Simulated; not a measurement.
The numbers below are computed, except where a source is named.
The aluminium ion Al2+, 11 electrons, occupied as [He] 2s2 2p4 3s1 3p2 (not the ground configuration). Code: a radial shooting solver on a logarithmic mesh with Libxc functionals. Model: scalar-relativistic Kohn-Sham, PBEsol, spin-polarised, spherical densities, point nucleus; open shells are filled with parallel spins first.

Normalised radial functions P(r) = r R(r), r in bohr:

| r | 1s down | 2p down |
|---|---|---|
| 0.01116 | 0.8846 | 0.0089 |
| 0.01259 | 0.9785 | 0.0111 |
| 0.01419 | 1.0800 | 0.0140 |
| 0.016 | 1.1888 | 0.0175 |
| 0.0179 | 1.2968 | 0.0216 |
| 0.02018 | 1.4188 | 0.0271 |
| 0.02275 | 1.5464 | 0.0338 |
| 0.02565 | 1.6785 | 0.0422 |
| 0.02869 | 1.8042 | 0.0517 |
| 0.03235 | 1.9394 | 0.0642 |
| 0.03648 | 2.0724 | 0.0794 |
| 0.04113 | 2.1998 | 0.0979 |
| 0.04637 | 2.3175 | 0.1204 |
| 0.05186 | 2.4146 | 0.1455 |
| 0.05848 | 2.5003 | 0.1774 |
| 0.06593 | 2.5618 | 0.2154 |
| 0.07434 | 2.5939 | 0.2600 |
| 0.08382 | 2.5917 | 0.3120 |
| 0.09375 | 2.5551 | 0.3677 |
| 0.1057 | 2.4763 | 0.4353 |
| 0.1192 | 2.3555 | 0.5111 |
| 0.1344 | 2.1943 | 0.5948 |
| 0.1515 | 1.9967 | 0.6853 |
| 0.1695 | 1.7857 | 0.7745 |
| 0.1911 | 1.5401 | 0.8728 |
| 0.2154 | 1.2855 | 0.9708 |
| 0.2429 | 1.0346 | 1.0645 |
| 0.2739 | 0.7994 | 1.1492 |
| 0.3063 | 0.6031 | 1.2154 |
| 0.3454 | 0.4245 | 1.2673 |
| 0.3894 | 0.2823 | 1.2944 |
| 0.4391 | 0.1762 | 1.2922 |
| 0.495 | 0.1023 | 1.2582 |
| 0.5537 | 0.0573 | 1.1974 |
| 0.6243 | 0.0283 | 1.1031 |
| 0.7039 | 0.0126 | 0.9833 |
| 0.7936 | 0.0050 | 0.8453 |
| 0.8948 | 0.0018 | 0.6980 |
| 1.001 | 0.0006 | 0.5612 |
| 1.128 | 0.0002 | 0.4244 |
| 1.272 | 0.0000 | 0.3047 |
| 1.435 | 0.0000 | 0.2062 |
| 1.605 | 0.0000 | 0.1349 |
| 1.809 | 0.0000 | 0.0795 |
| 2.04 | 0.0000 | 0.0430 |
| 2.3 | 0.0000 | 0.0211 |
| 2.593 | 0.0000 | 0.0093 |
| 2.9 | 0.0000 | 0.0039 |
| 3.27 | 0.0000 | 0.0014 |
| 3.687 | 0.0000 | 0.0004 |
| 4.157 | 0.0000 | 0.0001 |
| 4.687 | 0.0000 | 0.0000 |
| 5.243 | 0.0000 | 0.0000 |
| 5.911 | 0.0000 | 0.0000 |
| 6.665 | 0.0000 | 0.0000 |

1s down: eigenvalue -1582.0 eV, 0 radial nodes, <r> = 0.120 bohr, 90 % of the charge inside 0.215 bohr. 2p down: eigenvalue -123.24 eV, 0 radial nodes, <r> = 0.552 bohr, 90 % of the charge inside 0.918 bohr.

Timing: the calculation behind this took 0.1 s of wall time on one thread (processor not recorded).
